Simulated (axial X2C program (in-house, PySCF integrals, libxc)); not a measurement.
**Worked dissociation energy of BeAt⁺: CCSD, spin-free**

All values were computed with an axial X2C code built on PySCF integrals. Spin-free means the one-electron spin-free X2C Hamiltonian. Basis: At dyall-cv3z [12s14p10d5f1g], Be dyall-cv3z [8s8p3d1f] (cores contracted in-house); Gaussian nuclei, density fitting, unrestricted open shells. Masses: At 209.987 u, Be 9.012 u.

Molecular state: M_S = 0, Λ = 0 (closed shell).

Correlated methods: 8 electrons correlated (number of frozen shells: At 5 s, 4 p, 3 d, 1 f; Be 1 s), 212 virtual spin orbitals or spinors in MP2, 90 natural virtuals in coupled cluster.

```
E(At) (2M_S = 1, M_L = 0)  : -22867.592391 hartree
E(Be+) (2M_S = 1, M_L = 0) : -14.279914 hartree
E(BeAt⁺) at Re             : -22881.990669 hartree
ωe                         : 683.0 cm⁻¹
```

(1) Work out De and D0.

One determinant describes the state; a PBE0 search over occupations chose it and may have missed a lower one. Closed shells are restricted here (equal orbitals for both partners); the stretched side of such a curve lies too high. De is counted from the lowest determinant-based energies of the atoms at the same level, without counterpoise correction. CCSD ran in a truncated set of natural virtual spinors with an MP2 remainder; without triples it tends to underbind. With the outer-core shells frozen, correlated bond lengths of heavy atoms tend to come out a few hundredths of an ångström too long. Spin–orbit coupling changes these values markedly for this molecule (Re by over 0.02 Å or De by over 0.25 eV), so the spin-free numbers are a model. Spin-free De lacks the spin–orbit lowering of the heavy p-block atom, a tenth of an eV or more for 4p and 5p, up to an eV for 6p and one to two eV for 7p atoms, less what an open-shell molecule gains itself.

Each atomic determinant is the lowest at this level and need not be a pure term. Totals compare only within one Hamiltonian and basis.

Answers

(1) De = -22867.592391 + (-14.279914) − (-22881.990669) = 0.11836 hartree = 3.221 eV. The zero-point energy is ωe/2 = 341 cm⁻¹ = 0.042 eV, so D0 = 3.179 eV.

The calculation behind this (2 atoms in its input) took 14 s of wall time on one thread of Arm Neoverse V1. The host was shared with other jobs.
